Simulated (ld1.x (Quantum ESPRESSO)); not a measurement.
Logarithmic derivatives: H, PAW

H (Z = 1), PAW, made with ld1.x (Quantum ESPRESSO) 7.5 (PBEsol, scalar-relativistic). Core none, reference 1s1. Waves: 1s (bound): rcut 0.60, rcutus 0.85 bohr; 1s channel at 2.85 Ry: rcut 0.60, rcutus 0.85 bohr; 2p channel at 0.45 Ry: rc 0.90 bohr. Local part: the p channel. Core correction: none. Augmentation charge: PSQ, inside the norm-conserving radii.

The phase is arctan(r·u′/u) with u = r·R(r), unwrapped; energies in Ry, scanned from -2 to 5 Ry. A pole is an energy at which the radial function vanishes at the test radius. The pseudo phase is shifted by a multiple of π to meet the all-electron one at the reference energy, and phase errors are pseudo minus all-electron; the curves can meet again beyond the range given. Levels narrower than the energy grid can be missing from the lists of poles.

```
channel  radius (bohr)  reference energy (Ry)  poles, all-electron  poles, pseudo  unbroken range about the reference energy with phases within 0.05 rad  phase error 1 Ry above the reference energy (rad)
      s           0.99                  -0.47                 none           none                                                        the whole range                                             +0.000
      p           0.99                   0.45                 none           none                                                        the whole range                                             +0.000
```

Phases in the p channel:

```
E (Ry)  all-electron  pseudo
 -2.00         1.112   1.112
 -1.52         1.092   1.092
 -1.04         1.070   1.070
 -0.56         1.045   1.045
 -0.08         1.017   1.017
  0.40         0.985   0.985
  0.88         0.948   0.948
  1.36         0.905   0.905
  1.84         0.855   0.855
  2.32         0.796   0.796
  2.80         0.726   0.726
  3.28         0.642   0.642
  3.76         0.542   0.542
  4.24         0.422   0.422
  4.72         0.280   0.280
```

The run behind this took 0.36 s on one thread (processor not recorded).
